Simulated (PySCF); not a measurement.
The geometry has D5d symmetry (within 0.05 Å) and had no frequency check at the DFT level, so a distortion to lower symmetry isn't ruled out.

Delta-SCF ions had no search for a lower state. Excitations are Tamm–Dancoff values on a coarser integration grid. The basis has no diffuse functions, so Rydberg states are missing or too high.

Cartesian coordinates (Å):
```xyz
26

C     -0.7301     1.1757     0.6620
B      0.5424     1.5466    -0.4211
B     -0.5424    -1.5466     0.4211
B      1.0192    -0.9046     1.0035
B     -1.0192     0.9046    -1.0034
B      0.8644     0.8406     1.1876
B     -0.4986    -0.2377     1.5997
C      0.7301    -1.1757    -0.6620
B     -0.8644    -0.8406    -1.1876
B      0.4986     0.2378    -1.5997
B      1.6626     0.1982    -0.2456
B     -1.6626    -0.1981     0.2456
C     -1.4163     2.2811     1.2840
N     -1.9663     3.1674     1.7826
H      0.8307     2.6851    -0.6357
H     -0.8307    -2.6850     0.6357
H      1.7650    -1.6180     1.6034
H     -1.7651     1.6181    -1.6033
H      1.3656     1.5117     2.0383
H     -0.8997    -0.2808     2.7232
C      1.4162    -2.2812    -1.2840
N      1.9661    -3.1676    -1.7824
H     -1.3656    -1.5117    -2.0383
H      0.8998     0.2808    -2.7233
H      2.8345     0.2150    -0.4726
H     -2.8345    -0.2150     0.4726
```
Charge 0, spin multiplicity 1.

### Question
What HOMO, HOMO–LUMO gap, total energy, LUMO, S1 excitation (TDA), dipole moment and vertical ionisation energy (Delta-SCF) does CAM-B3LYP-D3(BJ)/def2-SVP // PBE0-D3(BJ)/def2-SVP in PySCF give?

### Answer

```
Quantity                                       Value
--------------------------------------  ------------
HOMO                                       -11.19 eV
HOMO–LUMO gap                               10.53 eV
total energy                            -515.8902 Ha
LUMO                                        -0.66 eV
S1 excitation (TDA)                          6.98 eV
dipole moment                                 0.00 D
vertical ionisation energy (Delta-SCF)      11.91 eV
```
